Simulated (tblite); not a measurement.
Calculated harmonic vibrations of the isolated species, GFN2-xTB (tblite), most abundant isotopes, no scaling. This tight-binding method is rough: wavenumbers can miss measured ones by several per cent, in bad cases by 10 to 20. One conformer each. Open shells enter through the occupations alone, without spin polarisation, and single modes of such species can be off by tens of per cent. Thermal functions are those of the rigid rotor and harmonic oscillator, without mixing of conformers.

**Question.** Order these by their heat capacity Cp at 500 K, highest first (J/(mol K)).
A. `[H]/[C]=C\N=C/c1cnccn1` [radical]
B. `COc1c[c]c(C#N)cc1` [radical]
C. `[CH2][C@H]1CO1` [radical]
D. `C=C[CH]O` [radical]
E. `CSc1ccc(C=O)pc1`
F. `FC(F)(F)CP1CC=CC1`

**Answer.** F (247.5), E (235.5), A (217.2), B (214.1), D (111.7), C (108.8).

| SMILES | atoms | mass (u) | symmetry number | modes under 300 cm⁻¹ | ZPE (kJ/mol) | S translation (J/(mol K)) | S rotation | S vibration | S spin | S | Cp |
| --- | --- | --- | --- | --- | --- | --- | --- | --- | --- | --- | --- |
| FC(F)(F)CP1CC=CC1 | 18 | 168.03 | 1 | 6 | 335.3 | 183.5 | 132.3 | 215.4 | 0.0 | 531.1 | 247.5 |
| CSc1ccc(C=O)pc1 | 17 | 170.00 | 1 | 8 | 310.2 | 183.7 | 134.3 | 215.9 | 0.0 | 533.8 | 235.5 |
| [H]/[C]=C\N=C/c1cnccn1 | 16 | 132.06 | 1 | 5 | 294.3 | 180.5 | 128.5 | 179.8 | 5.8 | 494.6 | 217.2 |
| COc1c[c]c(C#N)cc1 | 16 | 132.04 | 1 | 6 | 300.6 | 180.5 | 129.1 | 172.7 | 5.8 | 488.0 | 214.1 |
| C=C[CH]O | 9 | 57.03 | 1 | 2 | 182.4 | 170.0 | 104.9 | 57.5 | 5.8 | 338.2 | 111.7 |
| [CH2][C@H]1CO1 | 9 | 57.03 | 1 | 1 | 182.2 | 170.0 | 104.2 | 50.7 | 5.8 | 330.8 | 108.8 |

Entropies and Cp are for 500 K and 1 bar.

Time and hardware: 6 timed runs behind this (GFN2-xTB harmonic vibrations; inputs of 9 to 18 atoms) took 0.08 to 0.78 s of wall time each (median 0.47 s), on one thread of Arm Neoverse V1 or Arm Neoverse V2. The hosts were shared with other jobs.
